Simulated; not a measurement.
A rate constant, worked out

An elementary step of GaH2Cl, closed shell (GaH₂Cl ([Cl][GaH2]) → GaH + HCl; Ga–Cl, Ga–H broken or loosened, Cl–H formed or tightened). The start structure is the reactant molecule, and the electronic barrier above it is 2.482 eV by CCSD(T) at an estimated basis limit (MP2 extrapolated from triple and quadruple zeta, plus CCSD(T) − MP2 in triple zeta). Program: an electronic-structure code. Basis: def2-TZVPP and def2-QZVPP. Cores are frozen in the correlated methods. Filled d shells of the heavier atoms are correlated. The def2 sets are not built for correlating such inner shells, so the correlated values are less sure here. Extrapolation: Hartree–Fock as exp(−7.88 √X), correlation as X^−2.97. Harmonic wavenumbers at PBE0-D4/def2-TZVP, in cm⁻¹:

Start: 417, 498, 616, 733, 2020, 2030.

Saddle: 911i, 240, 524, 574, 1540, 1883.

Work out the transition-state-theory rate constant at 600 K from these numbers alone (harmonic vibrations; rotation, path degeneracy and anharmonicity left out), and the Wigner tunnelling factor. Use 1 cm⁻¹ = 1.2398 × 10⁻⁴ eV and k_B = 8.617 × 10⁻⁵ eV/K.

Zero-point energies, half the sums: start 6314/2 cm⁻¹ = 0.3914 eV; saddle, real modes only, 4761/2 cm⁻¹ = 0.2951 eV.
Barrier with zero-point energy: 2.482 + 0.2951 − 0.3914 = 2.3857 eV.
k_BT = 0.05170 eV, so the barrier is 46.14 k_BT.
Vibrational partition functions from the zero-point level, ln q = −Σ ln(1 − exp(−hν/k_BT)): start 1.284, saddle 1.489.
k = (k_BT/h) exp(ln q‡ − ln q) exp(−E0/k_BT), with log₁₀(k_BT/h in s⁻¹) = 13.10: log₁₀ k = 13.10 + (0.205 − 46.14)/2.3026 = -6.85, so k ≈ 1 × 10^(-7) s⁻¹.
Wigner factor: 1 + (hν‡/k_BT)²/24 = 1 + (2.18)²/24 = 1.20. A change of 1 kcal/mol (0.043 eV) in the barrier would change k by a factor of 2.3 at this temperature.

T1 diagnostic: at most 0.016. The restricted Hartree–Fock reference is unstable towards an unrestricted one at one or more of these structures.

Labels in which every atom is bracketed show which atoms are joined, not bond orders.

For scale, one of the runs: CCSD(T)/def2-TZVPP, 118 basis functions, launched by `dft run in.yaml --threads 2 --pin off --events-out ev --progress --plain --max-ram 4352MiB`. Hardware: 2 CPU threads of an Arm Neoverse V1, shared host. Wall time about 7 s.
